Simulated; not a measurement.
Fm LXIV, configuration [Kr] 4d1. Calculated with a radial shooting solver on a logarithmic mesh with Libxc functionals: Dirac Kohn-Sham, relativistic LDA (MacDonald-Vosko exchange, VWN5 correlation), spin-unpolarised, spherical densities, finite nucleus; open shells fill j = l - 1/2 first; Fermi nuclear charge, rms radius 5.89 fm (estimated from 0.836 A^(1/3) + 0.57 fm).

Unscreened Slater integrals over Kohn-Sham orbitals (cm^-1). Large and small components are both included. Empty in this configuration: 4d5/2.

\begin{tabular}{lr}
integral & value \\ \hline
F0(4d3/2,4d3/2) & 742970 \\
F2(4d3/2,4d3/2) & 373060 \\
F0(4d3/2,4p3/2) & 721160 \\
F2(4d3/2,4p3/2) & 361010 \\
G1(4d3/2,4p3/2) & 427890 \\
G3(4d3/2,4p3/2) & 278160 \\
F0(4d3/2,4p1/2) & 760680 \\
G1(4d3/2,4p1/2) & 482890 \\
F0(4d3/2,4s1/2) & 752230 \\
G2(4d3/2,4s1/2) & 367090 \\
F0(4d3/2,4d5/2) & 732580 \\
F2(4d3/2,4d5/2) & 368380 \\
G2(4d3/2,4d5/2) & 363990 \\
G4(4d3/2,4d5/2) & 248530 \\
F0(4p3/2,4p3/2) & 704540 \\
F2(4p3/2,4p3/2) & 361270 \\
F0(4p3/2,4p1/2) & 739200 \\
G2(4p3/2,4p1/2) & 348220 \\
F0(4p3/2,4s1/2) & 731860 \\
G1(4p3/2,4s1/2) & 470630 \\
F0(4p3/2,4d5/2) & 712030 \\
F2(4p3/2,4d5/2) & 359010 \\
G1(4p3/2,4d5/2) & 435850 \\
G3(4p3/2,4d5/2) & 281880 \\
F0(4p1/2,4p1/2) & 783170 \\
F0(4p1/2,4s1/2) & 773320 \\
G1(4p1/2,4s1/2) & 505680 \\
F0(4p1/2,4d5/2) & 749330 \\
G3(4p1/2,4d5/2) & 297680 \\
F0(4s1/2,4s1/2) & 764790 \\
F0(4s1/2,4d5/2) & 741500 \\
G2(4s1/2,4d5/2) & 363300 \\
F0(4d5/2,4d5/2) & 722830 \\
F2(4d5/2,4d5/2) & 364860 \\
F4(4d5/2,4d5/2) & 248910 \\
\end{tabular}

Timing: the run behind this needed 0.09 s (wall time) on one thread (processor not recorded).
